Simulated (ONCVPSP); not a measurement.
# Hf (Z = 72): ONCV pseudisation with PBEsol, scalar-relativistic reference atom.

ONCVPSP 4.0.1 was run on this input:

```
# ATOM AND REFERENCE CONFIGURATION
# atsym  z   nc   nv     iexc    psfile
  Hf 72.00   10    4  -116133      upf
#
#   n    l    f
    1    0    2.00
    2    0    2.00
    2    1    6.00
    3    0    2.00
    3    1    6.00
    3    2   10.00
    4    0    2.00
    4    1    6.00
    4    2   10.00
    4    3   14.00
    5    0    2.00
    5    1    6.00
    5    2    2.00
    6    0    2.00
#
# PSEUDOPOTENTIAL AND OPTIMIZATION
# lmax
    2
#
#   l,   rc,      ep,       ncon, nbas, qcut
    0    1.85    0.00    4    8    8.10
    1    2.05    0.00    4    7    6.00
    2    2.25    0.00    4    7    4.80
#
# LOCAL POTENTIAL
# lloc, lpopt,  rc(5),   dvloc0
    4    5    1.80   -1.00
#
# VANDERBILT-KLEINMAN-BYLANDER PROJECTORs
# l, nproj, debl
    0    2    3.10
    1    2    3.90
    2    3    2.30
#
# MODEL CORE CHARGE
# icmod, fcfact, rcfact
    3    2.50    1.80
#
# LOG DERIVATIVE ANALYSIS
# epsh1, epsh2, depsh
   -4.00    5.00    0.02
#
# OUTPUT GRID
# rlmax, drl
    6.00    0.01
#
# TEST CONFIGURATIONS
# ncnf
    4
# nvcnf
#   n    l    f
    4
    5    0    2.00
    5    1    6.00
    5    2    2.00
    6    0    1.00
#
    4
    5    0    2.00
    5    1    6.00
    5    2    2.00
    6    0    0.00
#
    4
    5    0    2.00
    5    1    6.00
    5    2    1.00
    6    0    0.00
#
    4
    5    0    2.00
    5    1    6.00
    5    2    3.00
    6    0    0.00
#
```

Command:

```bash
oncvpsp.x < Hf.dat > Hf.out
```

The program printed (shortened: citation, most of the input echo, consistency checks and plot data are left out):

```
ONCVPSP  (Optimized Norm-Conservinng Vanderbilt PSeudopotential)
scalar-relativistic version 4.0.1

#   n    l    f        energy (Ha)
    1    0    2.00    -2.3983972E+03
    2    0    2.00    -4.1018111E+02
    2    1    6.00    -3.6018756E+02
    3    0    2.00    -9.3452265E+01
    3    1    6.00    -7.8519957E+01
    3    2   10.00    -6.0845255E+01
    4    0    2.00    -1.8815769E+01
    4    1    6.00    -1.3916936E+01
    4    2   10.00    -7.5891446E+00
    4    3   14.00    -6.1959107E-01
    5    0    2.00    -2.4637216E+00
    5    1    6.00    -1.3078983E+00
    5    2    2.00    -9.9752009E-02
    6    0    2.00    -1.8856159E-01

Reference configufation results
  iterations    33
  all-electron total energy (Ha)   -1.50736617D+04

Begin loop to  construct optimized pseudo wave functions
and semi-local pseudopoentials for all angular momenta

Calculating optimized projector #   1

 for l=   0

    Fraction of norm inside rc  0.954907
    Optimizing pswf for qcut=   8.10 a_B^-1,  ecut=  32.79 Ha
    Residual kinetic energy error=  3.68D-08 Ha

    Energy error per electron        Cutoff
         Ha          eV             Ha
         0.01000     0.27211       14.91
         0.00100     0.02721       19.56
         0.00010     0.00272       23.38
         0.00001     0.00027       26.49

Calculating optimized projector #   2

 for l=   0

    Fraction of norm inside rc  0.062013
    Optimizing pswf for qcut=   8.10 a_B^-1,  ecut=  32.79 Ha
    Residual kinetic energy error=  3.31D-08 Ha

    Energy error per electron        Cutoff
         Ha          eV             Ha
         0.01000     0.27211       11.34
         0.00100     0.02721       17.58
         0.00010     0.00272       22.22
         0.00001     0.00027       26.04

   Wellstate for l =  1  n =  8
     eigenvalue =   2.5921
     asymptotic potential =   3.0921
     half-point radius =  4.2979

Calculating optimized projector #   1

 for l=   1

    Fraction of norm inside rc  0.919601
    Optimizing pswf for qcut=   5.99 a_B^-1,  ecut=  17.94 Ha
    Residual kinetic energy error=  8.30D-07 Ha

    Energy error per electron        Cutoff
         Ha          eV             Ha
         0.01000     0.27211        7.90
         0.00100     0.02721       10.13
         0.00010     0.00272       11.96
         0.00001     0.00027       13.63

Calculating optimized projector #   2

 for l=   1

    Fraction of norm inside rc  0.124442
    Optimizing pswf for qcut=   5.99 a_B^-1,  ecut=  17.94 Ha
    Residual kinetic energy error=  8.47D-05 Ha

    Energy error per electron        Cutoff
         Ha          eV             Ha
         0.01000     0.27211        7.65
         0.00100     0.02721        9.87
         0.00010     0.00272       17.39
         0.00001     0.00027       43.46

   Wellstate for l =  2  n =  7
     eigenvalue =   2.2002
     asymptotic potential =   2.7002
     half-point radius =  3.9500

   Wellstate for l =  2  n =  8
     eigenvalue =   4.5002
     asymptotic potential =   5.0002
     half-point radius =  3.7329

Calculating optimized projector #   1

 for l=   2

    Fraction of norm inside rc  0.512815
    Optimizing pswf for qcut=   4.80 a_B^-1,  ecut=  11.50 Ha
    Residual kinetic energy error=  3.55D-04 Ha

    Energy error per electron        Cutoff
         Ha          eV             Ha
         0.01000     0.27211        7.92
         0.00100     0.02721       10.47
         0.00010     0.00272       18.77
         0.00001     0.00027       32.93

Calculating optimized projector #   2

 for l=   2

    Fraction of norm inside rc  0.177553
    Optimizing pswf for qcut=   4.80 a_B^-1,  ecut=  11.50 Ha
    Residual kinetic energy error=  3.68D-03 Ha

    Energy error per electron        Cutoff
         Ha          eV             Ha
         0.01000     0.27211       10.18
         0.00100     0.02721       13.75
         0.00010     0.00272       32.12
         0.00001     0.00027       41.78

Calculating optimized projector #   3

 for l=   2

    Fraction of norm inside rc  0.177343
    Optimizing pswf for qcut=   4.80 a_B^-1,  ecut=  11.50 Ha
    Residual kinetic energy error=  1.06D-02 Ha

    Energy error per electron        Cutoff
         Ha          eV             Ha
         0.01000     0.27211       11.67
         0.00100     0.02721       16.30
         0.00010     0.00272       28.06
         0.00001     0.00027       54.48

Construct Vanderbilt / Kleinmman-Bylander projectors

B matrix Hermiticity error, ll=   0
   1   2    2.5703E-04

  Orthonormal projector coefficients  7.4317E+00  5.6441E-01

B matrix Hermiticity error, ll=   1
   1   2    4.1501E-04

  Orthonormal projector coefficients  3.3210E+00  6.7502E-01

B matrix Hermiticity error, ll=   2
   1   2   -1.6232E-04
   1   3    2.2336E-04
   2   3    2.0914E-04

  Orthonormal projector coefficients  7.2788E+00 -1.5899E+00  1.2178E+00

Model core correction analysis
  based on d2Exc/dn_idn_j

d2excae - all-electron derivatives

   -2.676219D-02   -2.345132D-02   -8.438637D-03   -1.568960D-03
   -2.345130D-02   -2.393889D-02   -1.222926D-02   -2.889751D-03
   -8.438623D-03   -1.222917D-02   -1.787569D-02   -1.601022D-02
   -1.568901D-03   -2.889508D-03   -1.600630D-02   -2.516038D-02

d2excps - pseudofunction derivatives with no core correction

   -4.553010D-02   -3.592669D-02   -1.085030D-02   -2.889796D-03
   -3.592802D-02   -3.245237D-02   -1.437254D-02   -3.824752D-03
   -1.085061D-02   -1.437253D-02   -1.929136D-02   -1.639911D-02
   -2.889972D-03   -3.824558D-03   -1.639514D-02   -2.549062D-02

rms 2nd derivative error    6.912364E-03

rmatch, rhocmatch    1.0333    7.2556

Teter function model core charge with specified parameters

d2excps - pseudofunction derivatives with core correction

   -2.730290D-02   -2.251060D-02   -7.501877D-03   -1.883075D-03
   -2.251071D-02   -2.113656D-02   -1.050769D-02   -3.102754D-03
   -7.501840D-03   -1.050752D-02   -1.685488D-02   -1.603647D-02
   -1.883024D-03   -3.102558D-03   -1.603277D-02   -2.530071D-02

rms 2nd derivative error    1.088269E-03

Pseudoatom total energy  -50.207643

Diagnostic tests using Vanderbilt-Kleinman-Bylander pseudopotentials
  1 or more projectors used as specified by nproj input data

   l    rcore       rmatch      e in        delta e   norm test  slope test

   0   1.8570313   1.9134148  -2.4637216   0.0000031   1.0001960   1.0001865
   0   1.8570313   1.9134148  -0.1885616   0.0000028   1.0000343   1.0000266

   1   2.0558191   2.1182383  -1.3078983  -0.0000001   1.0001193   1.0001214
   1   2.0558191   2.1182383   2.5921017   0.0000392   1.0001989   1.0001989

   2   2.2623125   2.3310012  -0.0997520  -0.0000001   1.0000545   1.0000520
   2   2.2623125   2.3310012   2.2002480   0.0000526   1.0001636   1.0001636
   2   2.2623125   2.3310012   4.5002480   0.0000174   1.0004511   1.0004511

 Testing for bound ghosts
   n   l    E NL Schr. Eq   E Basis Diag.   E Cutoff

   1   0       -2.463719       -2.463718     76.74
   2   0       -0.188559       -0.147889     76.74

   2   1       -1.307898       -1.307897     53.01

   3   2       -0.099752       -0.095571     67.21

 Testing for highly-localized positive-energy ghosts
       l    <radius>/rc     E Basis Diag.   E Cutoff

       2        0.999995       23.652769     67.21  WARNING - GHOST(+)

Test configuration 0

   n   l     f        eae           eps        diff
   1   0  2.0000-2398.39720691
   2   0  2.0000 -410.18110614
   2   1  6.0000 -360.18756294
   3   0  2.0000  -93.45226497
   3   1  6.0000  -78.51995669
   3   2 10.0000  -60.84525458
   4   0  2.0000  -18.81576898
   4   1  6.0000  -13.91693594
   4   2 10.0000   -7.58914458
   4   3 14.0000   -0.61959107
   5   0  2.0000   -2.46372161   -2.46371851    3.10D-06
   5   1  6.0000   -1.30789827   -1.30789836   -9.07D-08
   5   2  2.0000   -0.09975201   -0.09975210   -8.84D-08
   6   0  2.0000   -0.18856159   -0.18855874    2.85D-06

    Total energies and differences
      AE_ref= -1.50736617D+04  AE_tst= -1.50736617D+04  dif=  0.00D+00
      PS_ref= -5.02076430D+01  PS_tst= -5.02076430D+01  dif=  7.11D-15
      PSP excitation error= -7.11D-15

Test configuration 1

   n   l     f        eae           eps        diff
   1   0  2.0000-2398.65458999
   2   0  2.0000 -410.43690536
   2   1  6.0000 -360.44342818
   3   0  2.0000  -93.70801255
   3   1  6.0000  -78.77570859
   3   2 10.0000  -61.10092835
   4   0  2.0000  -19.07156123
   4   1  6.0000  -14.17270691
   4   2 10.0000   -7.84482118
   4   3 14.0000   -0.87514208
   5   0  2.0000   -2.71923942   -2.72016579   -9.26D-04
   5   1  6.0000   -1.56379413   -1.56416370   -3.70D-04
   5   2  2.0000   -0.33990324   -0.33982026    8.30D-05
   6   0  1.0000   -0.40451831   -0.40462706   -1.09D-04

    Total energies and differences
      AE_ref= -1.50736617D+04  AE_tst= -1.50733674D+04  dif=  2.94D-01
      PS_ref= -5.02076430D+01  PS_tst= -4.99131761D+01  dif=  2.94D-01
      PSP excitation error= -1.42D-04

Test configuration 2

   n   l     f        eae           eps        diff
   1   0  2.0000-2398.95594045
   2   0  2.0000 -410.73604171
   2   1  6.0000 -360.74267245
   3   0  2.0000  -94.00663328
   3   1  6.0000  -79.07433985
   3   2 10.0000  -61.39951363
   4   0  2.0000  -19.37032876
   4   1  6.0000  -14.47149218
   4   2 10.0000   -8.14353910
   4   3 14.0000   -1.17359152
   5   0  2.0000   -3.01755894   -3.02087880   -3.32D-03
   5   1  6.0000   -1.86120774   -1.86308566   -1.88D-03
   5   2  2.0000   -0.61348959   -0.61409927   -6.10D-04

    Total energies and differences
      AE_ref= -1.50736617D+04  AE_tst= -1.50728469D+04  dif=  8.15D-01
      PS_ref= -5.02076430D+01  PS_tst= -4.93921361D+01  dif=  8.16D-01
      PSP excitation error= -6.92D-04

Test configuration 3

psatom: WARNING lschvkbb convergence error n,l,iter=   3   2   4
ea(ii),et,emin,emax -1.089792E-01 -1.198771E-01 -1.198771E-01 -1.198771E-01
run_config: WARNING for fully non-local PS atom, stg. 1
 WARNING no output for configuration 4

Test configuration 4

   n   l     f        eae           eps        diff
   1   0  2.0000-2398.58233243
   2   0  2.0000 -410.36135506
   2   1  6.0000 -360.36797438
   3   0  2.0000  -93.63359696
   3   1  6.0000  -78.70128861
   3   2 10.0000  -61.02616988
   4   0  2.0000  -18.99676786
   4   1  6.0000  -14.09769059
   4   2 10.0000   -7.76936438
   4   3 14.0000   -0.79954213
   5   0  2.0000   -2.64297628   -2.64353382   -5.58D-04
   5   1  6.0000   -1.49273811   -1.49203871    6.99D-04
   5   2  3.0000   -0.29275289   -0.29203402    7.19D-04

    Total energies and differences
      AE_ref= -1.50736617D+04  AE_tst= -1.50732940D+04  dif=  3.68D-01
      PS_ref= -5.02076430D+01  PS_tst= -4.98388760D+01  dif=  3.69D-01
      PSP excitation error= -1.03D-03
```

The run took about 4.2 s on one core of a shared server CPU.
